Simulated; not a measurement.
Values are calculated unless marked as measured or tabulated.
Og, 118 electrons, occupied as [Rn] 5f14 6d10 7s2 7p6 (a chosen configuration; the ground configuration is not known). Code: a radial shooting solver on a logarithmic mesh with Libxc functionals. Model: scalar-relativistic Kohn-Sham, BLYP, spin-polarised, spherical densities, finite nucleus; Fermi nuclear charge, rms radius 6.14 fm (estimated from 0.836 A^(1/3) + 0.57 fm).

Radial electron density D(r) = 4 pi r^2 rho(r):

r (bohr),D(r) (e/bohr)
0.0005825,58.96
0.0008021,79.21
0.001096,102.9
0.001509,130.4
0.002062,157.6
0.002839,181.3
0.003879,194.1
0.005342,191.4
0.007298,174.8
0.01005,158.2
0.01373,166.5
0.01891,209.8
0.02583,250.0
0.03529,236.3
0.0486,199.2
0.06639,227.4
0.09143,248.4
0.1249,186.1
0.172,191.4
0.235,175.4
0.3236,91.93
0.4421,88.80
0.6088,64.10
0.8318,35.84
1.145,21.41
1.565,10.75
2.138,5.441
2.944,2.481
4.022,0.7548
5.539,0.1128
7.567,0.007173

D(r) has 5 maxima, at r = 0.00434, 0.0282, 0.0837, 0.195, 0.446 bohr, and minima at 0.0110, 0.0506, 0.142, 0.365 bohr, inside which lie 1.76, 10.38, 30.18, 62.70 electrons.

Run time: the calculation behind this needed 0.36 s of wall time on one thread (processor not recorded).
